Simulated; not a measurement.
Computed with an electronic-structure code on PBE0-D4/def2-TZVP structures; ΔE is electronic, products minus reactants. CCSD(T)/CBS is the MP2 limit (def2-TZVPP, def2-QZVPP) plus CCSD(T) − MP2 in def2-TZVPP, frozen cores. This one scheme is used for every species. Functionals use def2-TZVPP. B3LYP here is the variant with VWN-RPA as its local correlation; programs differ in this. Each species was taken in one conformer, which may not be the lowest.

Reaction (cleavage of the B–Si bond): `B[SiH](F)CC` + `OBF` → `BOBF` + `CC[SiH2]F`

```json
{"level": "PBE-D4", "ΔE (kJ/mol)": "-127.9", "difference from CCSD(T)/CBS": "14.1"}
{"level": "ωB97M-V", "ΔE (kJ/mol)": "-145.0", "difference from CCSD(T)/CBS": "-3.0"}
{"level": "PBE0", "ΔE (kJ/mol)": "-134.6", "difference from CCSD(T)/CBS": "7.4"}
{"level": "B3LYP", "ΔE (kJ/mol)": "-145.4", "difference from CCSD(T)/CBS": "-3.4"}
{"level": "HF/def2-TZVPP", "ΔE (kJ/mol)": "-159.3", "difference from CCSD(T)/CBS": "-17.3"}
{"level": "SCS-MP2/def2-TZVPP", "ΔE (kJ/mol)": "-150.0", "difference from CCSD(T)/CBS": "-8.0"}
{"level": "CCSD/def2-TZVPP", "ΔE (kJ/mol)": "-143.4", "difference from CCSD(T)/CBS": "-1.4"}
{"level": "CCSD(T)/def2-TZVPP", "ΔE (kJ/mol)": "-142.3", "difference from CCSD(T)/CBS": "-0.3"}
{"level": "MP2/def2-QZVPP", "ΔE (kJ/mol)": "-149.1", "difference from CCSD(T)/CBS": "-7.1"}
{"level": "HF/CBS(def2)", "ΔE (kJ/mol)": "-161.2", "difference from CCSD(T)/CBS": "-19.2"}
{"level": "CCSD(T)/CBS", "ΔE (kJ/mol)": "-142.0", "difference from CCSD(T)/CBS": "0"}
```

Largest T1 diagnostic among the species: 0.013.

From PBE to PBE0 (25 % exact exchange), in def2-TZVPP and without D4, ΔE moves by −5.2 kJ/mol. In def2-TZVPP, CCSD(T) changes the Hartree–Fock value by +17.0 kJ/mol (the triples alone add +1.1 kJ/mol) and MP2 changes it by +10.6 kJ/mol.

CCSD(T)/CBS has its own doubt, a few kJ/mol and more with outer-core shells, so smaller differences from it don't rank the levels.

Wall-clock times of runs on species here (5 to 13 atoms): PBE0-D4/def2-TZVPP single point (4 runs), 1.6 to 3 s each on 2 to 4 threads; wB97M-V/def2-TZVPP single point (4 runs), 6 to 12 s each on 2 to 4 threads; PBE0-D4/def2-TZVP relaxation (4 runs), 13 to 27 s each on 2 to 4 threads, plus one NVIDIA H100 GPU for one of the runs; CCSD(T)/def2-QZVPP single point (2 runs), 43 to 80 s each on 2 threads, plus one NVIDIA H100 GPU for one of the runs. They ran on various AMD EPYC and Arm Neoverse processors (where recorded). Some hosts and some GPUs were shared with other jobs. The program was a development build.
